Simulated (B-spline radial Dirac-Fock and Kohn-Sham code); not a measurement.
What relativity does to the binding energies of Lr²⁵⁺

System: lawrencium as Lr²⁵⁺ in the configuration [Xe] 4f14 5d10.

Both columns are ΔSCF binding energies of the configuration average from a radial finite-basis atomic code: non-relativistic Hartree-Fock with a point nucleus, and Dirac-Fock with a finite nucleus and the Coulomb interaction alone, averaged over the two j levels with weights 2j+1.

```
shell  Hartree-Fock (eV)  Dirac-Fock (eV)  shift (eV)  shift (%)
   1s           128340.7         154724.3   +26383.56     +20.56
   2s            23465.4          30920.3    +7454.87     +31.77
   2p            22779.4          25383.3    +2603.89     +11.43
   3s             6677.5           8636.0    +1958.52     +29.33
   3p             6335.3           7095.9     +760.62     +12.01
   3d             5702.7           5674.6      -28.08      -0.49
   4s             2279.0           2845.7     +566.70     +24.87
   4p             2113.4           2329.3     +215.87     +10.21
   4d             1805.8           1797.7       -8.13      -0.45
   4f             1374.3           1315.6      -58.70      -4.27
   5s              969.8           1138.6     +168.79     +17.40
   5p              894.9            957.3      +62.35      +6.97
   5d              756.9            754.4       -2.47      -0.33
```

Relativity binds 1s, 2s, 2p, 3s, 3p, 4s, 4p, 5s, 5p more strongly, among those listed most of all 2s in relative terms, and 3d, 4d, 4f, 5d more weakly, because the contracted s and p shells screen the nucleus better.

Values without a named source are computed, but for edge energies of neutral atoms, which are taken from tables.
